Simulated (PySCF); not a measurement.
Compound: [OsCp(CO)2(N2)]+, C7H5N2O2Os (charge +1 and singlet state).
Bonds: Os1–C2, Os1–C3, Os1–C4, Os1–C5, Os1–C6, Os1–C12, Os1–C14, Os1–N16, C2–C3, C2–C6, C3–C4, C4–C5, C5–C6, C12–O13, C14–O15, N16–N17. Hydrogens: H7 on C2; H8 on C3; H9 on C4; H10 on C5; H11 on C6.

Method: PySCF 2.14.0, PBE0-D3(BJ)/def2-SVP geometry optimisation, gas phase, def2 core potentials past Kr; density fitting, grid level 1; the optimiser is geomeTRIC in internal coordinates, started from a GFN2-xTB structure with every atom displaced at random (about 0.03 Å).

At the end of the run (lengths in Å): Os1–N16 2.019, C4–C5 1.443, Os1–C14 1.925, C4–H9 1.090, C3–H8 1.091, C12–O13 1.135, Os1–C5 2.220, C2–C3–C4 109.1°, C3–Os1–C14 129.3°, C5–Os1–N16 152.3°, Os1–N16–N17 176.9°, C2–Os1–C4–C3 -36°, C2–Os1–C5–C4 -79°, H10–C5–C4–Os1 120°, H10–C5–C6–Os1 -119°.

Task: These geometries were met on the way; a selection of coordinates is given. Order them by energy above the end point, lowest first.
A. Os1–N16 2.020, C4–C5 1.447, Os1–C14 1.928, C4–H9 1.094, C3–H8 1.095, C12–O13 1.139, Os1–C5 2.217, C2–C3–C4 109.3°, C3–Os1–C14 128.8°, C5–Os1–N16 150.3°, Os1–N16–N17 175.6°, C2–Os1–C4–C3 -36°, C2–Os1–C5–C4 -79°, H10–C5–C4–Os1 121°, H10–C5–C6–Os1 -121°
B. Os1–N16 2.016, C4–C5 1.443, Os1–C14 1.918, C4–H9 1.082, C3–H8 1.099, C12–O13 1.134, Os1–C5 2.253, C2–C3–C4 108.0°, C3–Os1–C14 128.0°, C5–Os1–N16 149.5°, Os1–N16–N17 175.3°, C2–Os1–C4–C3 -37°, C2–Os1–C5–C4 -78°, H10–C5–C4–Os1 125°, H10–C5–C6–Os1 -124°
C. Os1–N16 1.996, C4–C5 1.424, Os1–C14 1.941, C4–H9 1.086, C3–H8 1.091, C12–O13 1.121, Os1–C5 2.282, C2–C3–C4 110.6°, C3–Os1–C14 125.8°, C5–Os1–N16 147.9°, Os1–N16–N17 174.7°, C2–Os1–C4–C3 -36°, C2–Os1–C5–C4 -81°, H10–C5–C4–Os1 129°, H10–C5–C6–Os1 -128°
D. Os1–N16 1.791, C4–C5 1.329, Os1–C14 2.028, C4–H9 1.193, C3–H8 1.001, C12–O13 1.070, Os1–C5 2.281, C2–C3–C4 102.0°, C3–Os1–C14 123.4°, C5–Os1–N16 146.8°, Os1–N16–N17 172.8°, C2–Os1–C4–C3 -41°, C2–Os1–C5–C4 -77°, H10–C5–C4–Os1 134°, H10–C5–C6–Os1 -133°
E. Os1–N16 2.020, C4–C5 1.443, Os1–C14 1.925, C4–H9 1.090, C3–H8 1.090, C12–O13 1.135, Os1–C5 2.219, C2–C3–C4 109.2°, C3–Os1–C14 129.0°, C5–Os1–N16 151.1°, Os1–N16–N17 175.9°, C2–Os1–C4–C3 -36°, C2–Os1–C5–C4 -79°, H10–C5–C4–Os1 120°, H10–C5–C6–Os1 -119°

Result: E (0.003 eV), A (0.017 eV), B (0.070 eV), C (0.258 eV), D (2.207 eV).

```csv
step,E above end (eV),"rms distance from the end, all atoms (Å)",largest force (eV/Å),rms shift of all bonds from the end (Å)
5,0.003,0.022,0.102,0.001
3,0.017,0.040,0.596,0.005
2,0.070,0.060,0.490,0.011
1,0.258,0.089,2.313,0.022
0,2.207,0.131,10.378,0.074
```

Rows stand in the order of the answer.

Cost: the PBE0-D3(BJ)/def2-SVP geometry optimisation behind this (17 atoms in its input) took 8.4 min of wall time on one thread of Arm Neoverse V1, with a peak memory of 1.1 GiB. The host was shared with other jobs, which can slow a run.
